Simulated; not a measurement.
Species: Zn19+. Configuration: [He] 2s2 2p5 3s1 3p1 (not the ground configuration).

All-electron calculation, Dirac Kohn-Sham, PBE, spin-unpolarised, spherical densities, finite nucleus; open shells fill j = l - 1/2 first; Fermi nuclear charge, rms radius 3.9283 fm. Program: a radial shooting solver on a logarithmic mesh with Libxc functionals.

Energy parts (Ry):
total: -3112.31729
kinetic: 3179.85391
electron-nucleus: -6760.20783
Hartree: 561.01430
exchange-correlation: -92.97767

Orbitals (lengths in bohr, moments of r in powers of bohr; r(max) is where P^2 peaks; r(90%) holds 90 % of the orbital's charge):
orbital  occ.  eigenvalue (Ry)  r(90%)   r(max)  small-component weight
1s1/2       2        -763.0662  0.0898  0.03290                1.17e-02
2s1/2       2        -142.6039   0.339   0.1867                2.36e-03
2p1/2       2        -133.5473   0.309   0.1474                2.34e-03
2p3/2       3        -131.6775   0.313   0.1501                2.30e-03
3s1/2       1        -53.91290   0.796   0.5168                8.30e-04
3p1/2       1        -50.93995   0.786   0.4962                8.04e-04
3p3/2       0        -50.51049   0.793   0.5011                7.96e-04

The highest occupied level is 3p1/2 at -693.07 eV. The density falls to 0.001 e/bohr^3 at r = 1.29 bohr. The electron density at the nucleus is 2.516e+04 e/bohr^3. Summed over all electrons, <r^2> = 1.012 bohr^2, which gives a Langevin (diamagnetic) susceptibility term of -0.802 x 10^-6 cm^3/mol.

Run on one thread of a shared host, so times are rough (Arm Neoverse N1): 0.08 s of CPU time, 0.08 s wall, 14 iterations on 2189 mesh points.
